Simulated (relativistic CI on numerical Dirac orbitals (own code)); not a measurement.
## Sensitivity of the levels of Ac⁶⁹⁺ to α and to the nuclear radius

Method of calculation: Dirac-Coulomb-Breit CI, KLI orbitals optimised for each configuration, derivatives by finite differences, unscaled Slater integrals, QED left out (own radial code, finite nucleus).

CI space (outside the closed core [Ne]): 3s2 3p6 3d2, 3s2 3p5 3d3, 3s 3p6 3d3, 3s2 3p6 3d 4s, 3s2 3p6 3d 4p, 3s2 3p6 4s2. Double excitations out of closed p, d and f shells are left out; levels of such configurations are missing from the list, as are those of other unlisted configurations, and high levels can miss mixing partners.

With x = (α/α₀)² − 1 an excitation energy changes as ω = ω₀ + qx; K = 2q/ω₀ is the relative enhancement. Terms are leading LS components, so labels can repeat. The field-shift factor is F = δν/δ⟨r²⟩ for the transition from the lowest level.

Lowest level 3s2 3p6 3d2 3F_2.

```csv
Level,ω₀ (cm⁻¹),q (cm⁻¹),K,F (GHz/fm²)
3s2 3p6 3d2 3P_0,257978,30960,0.24,3.58
3s2 3p6 3d2 3F_3,1408069,1.487e+06,2.11,86.3
3s2 3p6 3d2 3P_2,1516733,1.49e+06,1.96,84.5
3s2 3p6 3d2 1G_4,1550770,1.482e+06,1.91,87.3
3s2 3p6 3d2 3P_1,1574065,1.508e+06,1.92,84.8
3s2 3p5 3d3 3D°_2,2836332,263800,0.186,81.8
3s2 3p6 3d2 3F_4,2898072,2.972e+06,2.05,172
3s2 3p5 3d3 5D°_1,2904465,292500,0.201,83.5
3s2 3p5 3d3 3P°_0,2934738,277700,0.189,83.3
3s2 3p5 3d3 3F°_3,2940171,254300,0.173,82.6
3s2 3p6 3d2 1D_2,2992777,2.989e+06,2,171
3s2 3p6 3d2 1S_0,3249132,2.995e+06,1.84,177
3s2 3p5 3d3 5F°_3,4144184,1.736e+06,0.838,166
3s2 3p5 3d3 5G°_4,4202094,1.73e+06,0.823,167
3s2 3p5 3d3 5S°_2,4220569,1.74e+06,0.825,166
3s2 3p5 3d3 5D°_2,4258881,1.757e+06,0.825,168
3s2 3p5 3d3 5D°_1,4271266,1.748e+06,0.819,165
3s2 3p5 3d3 3H°_6,4278436,1.689e+06,0.79,167
3s2 3p5 3d3 3G°_5,4283075,1.713e+06,0.8,167
3s2 3p5 3d3 3G°_3,4297402,1.733e+06,0.807,167
3s2 3p5 3d3 5D°_0,4298148,1.741e+06,0.81,166
3s2 3p5 3d3 3F°_4,4303765,1.722e+06,0.8,168
3s2 3p5 3d3 3G°_4,4367244,1.723e+06,0.789,168
```

At this charge energies of transitions that change n are usually good to better than 1 %, and those within a shell (Δn = 0) to a few per cent.
